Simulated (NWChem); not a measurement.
System: AlH$_{3}$O$_{2}$Cl$_{2}$; SMILES of its parts O.[OH][Al]([Cl])[Cl]

```xyz
8

Al    -0.1988     0.0704     0.1467
Cl     0.7776     1.9115     0.4649
Cl     1.0613    -1.6044    -0.2126
O     -1.7356    -0.2031     0.8677
H     -1.9680    -0.0711     1.7869
O     -1.0969     0.0952    -1.5887
H     -2.0139    -0.0788    -1.3075
H     -0.8115    -0.6454    -2.1449
```
Atoms are numbered in this order, from 1.

STO-3G and 3-21G are far too small for this property and stand as cheap habits. Geometry: optimised at PBE0/def2-SVP.

Q: Give the principal values of the shielding tensors (ppm) of Al1, Cl2, Cl3, O4, O6 from Hartree-Fock/STO-3G, GIAO (NWChem), with their diamagnetic and paramagnetic parts as GIAO splits them.

A: 
```
atom     σ11     σ22     σ33  isotropic  diamagnetic  paramagnetic
----  ------  ------  ------  ---------  -----------  ------------
Al1    502.8   536.2   567.7      535.6        779.4        -243.8
Cl2   1118.4  1262.9  1290.9     1224.1       1131.1          93.0
Cl3   1121.0  1250.3  1288.6     1220.0       1131.4          88.6
O4     361.3   428.1   509.3      432.9        382.3          50.6
O6     357.3   382.2   422.2      387.2        375.3          11.9
```
